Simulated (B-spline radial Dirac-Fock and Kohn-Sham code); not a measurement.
# Auger decay of the 3d3/2 hole in Fm⁷⁺

System: fermium as Fm⁷⁺, configuration 1s2 2s2 2p6 3s2 3p6 3d10 4s2 4p6 4d10 4f14 5s2 5p6 5d10 5f7 6s2 6p6.

These are calculated numbers from a radial atomic solver; the model is independent-particle rates on relativistic LDA orbitals of the hole state (multipoles up to L = 3, Coulomb Auger matrix elements, transition energies from Dirac-Fock). Kinetic energies are configuration averages from the vacuum level; the two-hole energies are estimated from single-hole states.

```csv
transition,kinetic energy (eV),width (meV),share (%)
M4-M5O6,117.5,143,3.4
M4-N1N4,1552.3,119,2.8
M4-N2N4,1756.5,107,2.6
M4-N1N6,2030.2,79.3,1.9
M4-N3N4,2128.4,197,4.7
M4-N2N6,2231.1,67.8,1.6
M4-N4N4,2440.8,187,4.5
M4-N4N5,2507.2,361,8.6
M4-N4N6,2923.4,236,5.6
M4-N4N7,2937.6,274,6.5
M4-N5N6,2987.0,288,6.9
M4-N4O4,3384.5,67.9,1.6
M4-N4O5,3399.3,77.6,1.9
M4-N6N6,3399.6,286,6.8
M4-N6N7,3416.5,814,19.4
M4-N6O5,3879.6,58.1,1.4
```

The listed channels hold 80 % of the non-radiative rate. Summed by principal shells, of 4.20 eV in all: MNN 75.6 %, MNO 18.2 %, MMO 3.8 %, MOO 1.2 %, MNP 0.9 %, MMP 0.3 %.
